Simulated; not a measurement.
Reactions of CH5AlOSe (`[OH][AlH][CH2][SeH]`).

Computed with an electronic-structure code on PBE0-D4/def2-TZVP structures; ΔE is electronic, products minus reactants. CCSD(T)/CBS is the MP2 limit (def2-TZVPP, def2-QZVPP) plus CCSD(T) − MP2 in def2-TZVPP, frozen cores. This one scheme is used for every species. DFT in def2-TZVPP. B3LYP here is the variant with VWN-RPA as its local correlation; programs differ in this. def2 core potentials past Kr. For Ga, Se, Sn outer-core shells are correlated without core-valence functions, which leaves a few kJ/mol of doubt a bond. Scalar relativity is left out up to krypton. Each species was taken in one conformer, which may not be the lowest. Close contacts that the SMILES don't draw, and that count in the energies: Se···Al 2.72 Å in `[OH][AlH][CH2][SeH]`; F···Al 2.04 Å in `[OH][AlH][S]BF`.

```csv
reaction,CCSD/CBS(def2) (eV),B2PLYP (eV),B3LYP-D4 (eV),CCSD(T)/CBS(def2) (eV)
`[OH][AlH][CH2][SeH]` + `C#CF` → `FC#C[SeH]` + `[CH3][AlH][OH]`,0.12,0.02,0.04,0.14
`[OH][AlH][CH2][SeH]` + `O[SiH2]F` → `F[SiH2]OC[SeH]` + `[OH][AlH2]`,1.09,1.05,0.96,1.11
`[OH][AlH][CH2][SeH]` + `[F][GaH2]` → `[F][GaH][SeH]` + `[CH3][AlH][OH]`,-1.55,-1.56,-1.53,-1.52
`[OH][AlH][CH2][SeH]` + `FBS` → `[OH][AlH][S]BF` + `C[SeH]`,-1.18,-1.15,-1.10,-1.18
`[OH][AlH][CH2][SeH]` + `CC#N` → `N#CC[SeH]` + `[CH3][AlH][OH]`,0.30,0.26,0.26,0.31
`[OH][AlH][CH2][SeH]` + H₂O → `OC[SeH]` + `[OH][AlH2]`,1.10,0.98,0.96,1.13
`[OH][AlH][CH2][SeH]` + `C[O][SnH3]` → `C[O][SnH2][SeH]` + `[CH3][AlH][OH]`,-1.36,-1.32,-1.33,-1.33
`[OH][AlH][CH2][SeH]` + `O[SiH2]F` → `[OH][AlH][CH2]O[SiH2]F` + H₂Se,0.89,0.85,0.77,0.92
`[OH][AlH][CH2][SeH]` + `C#N` → `N#[C][AlH][OH]` + `C[SeH]`,-0.61,-0.67,-0.62,-0.57
`[OH][AlH][CH2][SeH]` + `BO` → `B[O][AlH][OH]` + `C[SeH]`,-1.34,-1.39,-1.36,-1.28
```

Largest T1 diagnostic: 0.014, for `[F][GaH2]`.

Wall-clock times of runs on species here (3 to 12 atoms): PBE0-D4/def2-TZVPP single point (24 runs), 0.2 to 8 s each on 2 to 4 threads, plus one NVIDIA H100 GPU for one of the runs; PBE0-D4/def2-TZVP vibrational analysis (23 runs), 0.8 s to 7.6 min each on 2 to 4 threads. They ran on various AMD EPYC, Arm Neoverse and Intel Xeon processors (where recorded). Some hosts and some GPUs were shared, so the times are rough. The program was a development build.
